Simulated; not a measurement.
Values are calculated unless marked as measured or tabulated.
Charge is removed step by step from the 7s down level of neutral oganesson, starting from [Rn] 5f14 6d10 7s(up 1, down 1) 7p6. Code: a radial shooting solver on a logarithmic mesh with Libxc functionals. Model: scalar-relativistic Kohn-Sham, PBE, spin-polarised, spherical densities, point nucleus.

removed (e)	E - E(0) (eV)	eigenvalue (eV)	E minus straight line (eV)
0	0.000	-28.626	0.000
0.125	3.647	-29.763	-0.516
0.25	7.436	-30.919	-0.890
0.375	11.372	-32.094	-1.117
0.5	15.455	-33.285	-1.197
0.625	19.688	-34.492	-1.127
0.75	24.072	-35.714	-0.906
0.875	28.610	-36.950	-0.530
1	33.304	-38.200	0.000

Removing the whole electron costs 33.304 eV by Delta-SCF, against 28.626 eV from minus the eigenvalue at the starting occupation. Slater's transition state (half an electron removed) gives 33.285 eV. Integrating minus the eigenvalue over the occupation (Janak's theorem) gives 33.327 eV. In this scalar-relativistic scheme the density is built from large components alone, so the theorem holds only approximately. The mean slope of the eigenvalue, de/dn, is 9.57 eV per electron.

Timing: 9 timed runs behind this took 0.54 to 0.57 s of wall time each (median 0.54 s), on one thread (processor not recorded).
